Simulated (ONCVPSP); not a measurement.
**Scattering properties, ONCV potential for Am**

```
Element                 : Am (Z = 95)
Generator               : ONCVPSP 4.0.1
Type                    : optimised norm-conserving Vanderbilt (ONCV)
Functional              : PBE
Relativity              : fully relativistic
Frozen core             : [Xe] 4f14 5d10
Valence charge          : 17
Reference configuration : 5f7 6s2 6p6 (charge +2)
Partial waves           : 6s: rc 2.35 bohr, ncon 4, nbas 7, qcut 5.6 1/bohr, 2 projectors, debl 1.2 Ha; 6p: rc 2.85 bohr, ncon 4, nbas 9, qcut 5.8 1/bohr, 2 projectors, debl 2.8 Ha; d scattering state at 0.43 Ha: rc 2.65 bohr, ncon 4, nbas 8, qcut 4.3 1/bohr, 2 projectors, debl 0.5 Ha; 5f: rc 1.50 bohr, ncon 5, nbas 10, qcut 11.1 1/bohr, 2 projectors, debl 2.2 Ha
Local potential         : polynomial inside 1.20 bohr (lpopt 5, dvloc0 6 Ha)
Core correction         : Teter function, fcfact 1.75, rcfact 1
```

Open shells are filled in proportion to 2j + 1.

In the s channel the program set the typed energies aside and used -2.358, 0.050 Ha. In the p channel the program set the typed energies aside and used -1.246, 0.050 Ha (j = l + 1/2; the other j can differ). In the d channel the program set the typed energies aside and used 0.050, 0.550 Ha (j = l + 1/2; the other j can differ).

The phase is arctan(r·R′/R) of the radial function R(r), unwrapped; energies in Ha, scanned from -4 to 5 Ha. A pole is an energy at which the radial function vanishes at the test radius. The pseudo phase is shifted by a multiple of π to meet the all-electron one at the reference energy, and phase errors are pseudo minus all-electron; the curves can meet again beyond the range given. Levels narrower than the energy grid can be missing from the lists of poles.

| channel | radius (bohr) | reference energy (Ha) | poles, all-electron | poles, pseudo | unbroken range about the reference energy with phases within 0.05 rad | phase error 1 Ha above the reference energy (rad) |
| --- | --- | --- | --- | --- | --- | --- |
| s | 2.38 | -2.36 | -2.20, 2.61 | -2.20, 2.60 | below -1.8 | +0.001 |
| p3/2 | 2.89 | -1.25 | -1.09, 2.05 | -1.09, 1.57, 2.19 | below 1.6 | -0.000 |
| p1/2 | 2.89 | -1.64 | -1.57, 1.48 | -1.57, 1.44, 2.80 | below 2.1 | -0.001 |
| d5/2 | 2.69 | 0.05 | 0.30, 4.26 | 0.30, 3.62 | below 3.6 | -0.000 |
| d3/2 | 2.69 | 0.05 | 0.20, 4.09 | 0.20, 3.54 | below 1.7 | -0.001 |
| f7/2 | 1.52 | -0.57 | 0.60 | 0.60 | the whole range | +0.000 |
| f5/2 | 1.52 | -0.61 | 0.50 | 0.50 | the whole range | +0.000 |

Note: ghosts flagged at negative energy: s at -49.6 eV; GHOST(+) flagged for p3/2 at 44.6 eV, p1/2 at 70.1 eV. A true bound ghost makes a file unfit for plane-wave use.

Phases in the p3/2 channel:

```
E (Ha)  all-electron   pseudo
 -3.98         1.409    1.409
 -3.50         1.391    1.391
 -3.02         1.366    1.366
 -2.54         1.327    1.327
 -2.06         1.246    1.246
 -1.58         0.851    0.850
 -1.10        -1.559   -1.559
 -0.62        -1.838   -1.838
 -0.14        -2.256   -2.256
  0.34        -3.862   -3.863
  0.82        -4.449   -4.451
  1.30        -4.602   -4.612
  1.78        -4.680   -7.782
  2.26        -4.736   -7.862
  2.74        -4.794   -7.918
  3.22        -4.881   -7.990
  3.70        -5.118   -8.148
  4.18        -6.806   -9.167
  4.66        -7.582  -10.645
```

The phases are scanned on a grid, which can step over a narrow ghost, so a range of agreement may be shorter than given.

Cost: the ONCVPSP run behind this took 7.9 s of wall time on one thread (processor not recorded).
